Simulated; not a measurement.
GeI$_{3}$, charge +1, singlet, at a GFN2-xTB geometry (a state made from the parent by changing its charge) (core potentials on I).

The program was given this input:
Input:
```yaml
crystal:
  periodic: [false, false, false]
  atoms:
    - {symbol: I, position_ang: [2.30364663, -0.96409997, 0.05148080]}
    - {symbol: Ge, position_ang: [0.00000000, 0.00000000, 0.00000000]}
    - {symbol: I, position_ang: [-1.98717143, -1.51324802, -0.01252948]}
    - {symbol: I, position_ang: [-0.31647520, 2.47734799, -0.03895132]}
basis:
  gaussian:
    orbitals: def2-SVP
hamiltonian:
  xc: pbe
total_charge: 1
```

Q: What does this run give for the total energy, number of basis functions?

A: 
```
Quantity                          Result
-------------------------  -------------
total energy               -2969.3223 Eh
number of basis functions            110
```
